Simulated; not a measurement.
Species: SnO$_{2}$H$_{2}$, charge 0, singlet. SnO2H2 (SMILES [OH][Sn][OH]).
B3LYP-D3(BJ)/def2-TZVP minimum from the program:
```
O
H 1 0.9629
Sn 1 2.0048 2 117.21
O 3 1.9831 1 92.18 2 -180.00
H 4 0.9662 3 112.54 1 0.00
```

Total energies in hartree. UHF or UKS for unpaired electrons; spin-orbit terms are left out. Correlated methods leave the cores frozen (noble-gas shells, and filled d and f shells in the p block). Past Kr the def2 sets carry scalar-relativistic core potentials. For partners of very few electrons the exact lower level stands in for a higher one. Spin-orbit terms, left out, reach several kcal/mol for Br and I, and more for heavier atoms.

```csv
species,HF/def2-TZVPP,CCSD(T)/def2-TZVPP,HF/def2-QZVPP,CCSD(T)/def2-QZVPP,CCSDT(Q)/def2-TZVPP
1: SnO2H2 (SMILES [OH][Sn][OH]),-364.36513,-364.97498,-364.37541,-365.03022,-364.97686
2: Sn (triplet),-213.33992,-213.39742,-213.34066,-213.40091,-213.39789
3: O (triplet),-74.81563,-74.97674,-74.81863,-74.99407,-74.97712
4: H (doublet),-0.49981,-0.49981,-0.49998,-0.49998,-0.49981
```

Work out the atomisation energy (electronic, to ground-state atoms) in kJ/mol: take Hartree-Fock from def2-QZVPP, extrapolate the CCSD(T) correlation energy as X^-3 (X = 3, 4), and add CCSDT(Q) - CCSD(T) in def2-TZVPP. 1 hartree = 2625.5 kJ/mol.


Species 1: correlation (64·(-0.65481) - 27·(-0.60985))/37 = -0.68762; step -0.00188; E1 = -364.37541 + (-0.68762) + (-0.00188) = -365.06491
Species 2: correlation (64·(-0.06025) - 27·(-0.05750))/37 = -0.06226; step -0.00047; E2 = -213.34066 + (-0.06226) + (-0.00047) = -213.40339
Species 3: correlation (64·(-0.17544) - 27·(-0.16111))/37 = -0.18590; step -0.00038; E3 = -74.81863 + (-0.18590) + (-0.00038) = -75.00491
Species 4: correlation (64·(0.00000) - 27·(0.00000))/37 = 0.00000; step +0.00000; E4 = -0.49998 + (0.00000) + (+0.00000) = -0.49998
-1·E1 +1·E2 +2·E3 +2·E4 = 0.65174 hartree = 1711.1 kJ/mol.
